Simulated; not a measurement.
Reaction (formal exchange of groups at the Si–C bond): `P[SiH2]CCl` + `CCCCF` → `F[SiH2]P` + `CCCCCCl`

Gas-phase electronic energies from the program, PBE0-D4/def2-TZVP geometries. CCSD(T)/CBS is the MP2 limit (def2-TZVPP, def2-QZVPP) plus CCSD(T) − MP2 in def2-TZVPP, frozen cores. Functionals use def2-TZVPP. One conformer a species, not always the lowest.

```csv
level,ΔE (kJ/mol)
revPBE-D4,-164.7
BHLYP-D4,-179.2
B2PLYP,-180.7
PBE-QIDH,-181.1
CCSD/def2-TZVPP,-182.6
CCSD(T)/def2-TZVPP,-181.0
SCS-MP2/def2-QZVPP,-189.7
HF/CBS(def2),-187.7
```

Q: What does CCSD(T)/CBS give? (Best estimate.)

A: The calculation gave: -183.9 kJ/mol. The listed levels differ from it by 19.2, 4.7, 3.2, 2.8, 1.3, 2.9, -5.8, -3.8 kJ/mol.

Largest T1 diagnostic among the species: 0.013.

From PBE to PBE0 (25 % exact exchange), in def2-TZVPP and without D4, ΔE moves by −6.0 kJ/mol. At CCSD(T), def2-SVP lies +16.5 kJ/mol from the extrapolated value and def2-TZVPP +2.9 kJ/mol.

CCSD(T)/CBS has its own doubt, a few kJ/mol and more with outer-core shells, so smaller differences from it don't rank the levels.

Wall times of runs on species here: PBE0-D4/def2-TZVP vibrational analysis (3 runs), 61 s to 3.5 min each. They ran on 2 to 4 threads of Arm Neoverse V1. Shared hosts; development build.
